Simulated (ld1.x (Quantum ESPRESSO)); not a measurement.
Building the ultrasoft potential for Ir (Z = 77) (PBEsol, scalar-relativistic).

| Quantity | Value |
| --- | --- |
| Element | iridium |
| Generator | ld1.x (Quantum ESPRESSO) 7.5 |
| Type | ultrasoft |
| Functional | PBEsol |
| Relativity | scalar-relativistic |
| Frozen core | [Kr] 4d10 4f14 |
| Valence charge | 17 |
| Reference configuration | 5s2 5p6 5d6 6s0 6p0 (charge +3) |
| Partial waves | 5s (bound): rcut 1.25, rcutus 1.50 bohr; 6s (bound, empty): rcut 1.25, rcutus 1.50 bohr; 5p (bound): rcut 1.65, rcutus 1.75 bohr; 6p (bound, empty): rcut 1.65, rcutus 1.75 bohr; 5d (bound): rcut 1.50, rcutus 1.90 bohr; 5d channel at -2.2 Ry: rcut 1.50, rcutus 1.90 bohr |
| Local potential | all-electron potential smoothed inside 1.30 bohr (lloc = -1) |
| Core correction | none |
| Augmentation charge | PSQ, inside the norm-conserving radii |

Calculated quality:

- Configuration tests: test run stopped at test 1 of 7 (negative rho)
- Lowest eigenvalue of the overlap operator: -0.02 (p channel); it is negative, so in a basis up to 400 Ry S is not positive definite and the file is unfit for use
- Density cutoff estimated by the generator: 214 Ry

The ghost test of this file was not conclusive. Its overlap operator is not positive definite in a basis up to 400 Ry (lowest eigenvalue p -0.02), so the file is unfit for use: the generalised eigenproblem breaks down once the basis is large enough, and its test numbers describe a broken file.

Generation and tests took about 2.7 s on one core of a shared server CPU.
